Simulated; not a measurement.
Valence configurations of the berkelium ion Bk3+ (all share [Rn]). Method: scalar-relativistic Kohn-Sham, r2SCAN, spin-polarised, spherical densities, finite nucleus; open shells are filled with parallel spins first (spin-orbit coupling, left out, can overturn this in heavy ions); meta-GGA in the generalised Kohn-Sham scheme; Fermi nuclear charge, rms radius 5.82 fm (estimated from 0.836 A^(1/3) + 0.57 fm); computed with a radial shooting solver on a logarithmic mesh with Libxc functionals. Energies are relative to 5f8; eigenvalues in eV for spin up.

valence	E (eV)	moment (Bohr magnetons)	e(5f)	e(6d)	e(7p)	e(7s)
5f8	0.000	6	-33.556	-	-	-
5f7 6d1	6.108	8	-38.389	-25.391	-	-
5f7 7s1	6.875	8	-40.458	-	-	-26.226
5f6 6d2	20.437	8	-42.813	-27.264	-	-
5f6 7s2	25.618	6	-47.231	-	-	-27.697
5f6 7s1.5 7p0.5	28.983	7	-47.919	-	-20.502	-28.545
5f6 6d1 7p1	29.805	8	-46.433	-29.562	-20.141	-
5f6 7s1 7p1	31.482	8	-48.511	-	-21.181	-29.229
5f5 6d3	37.381	8	-47.258	-29.042	-	-
5f6 7p2	39.344	8	-49.881	-	-21.862	-

NIST lists [Rn] 5f8 as the ground configuration; this level of theory agrees among the configurations tried. The energies are those of spherical high-spin densities, not of single terms.

Timing: 10 timed runs behind this took 0.37 to 0.42 s of wall time each (median 0.39 s), on one thread (processor not recorded).
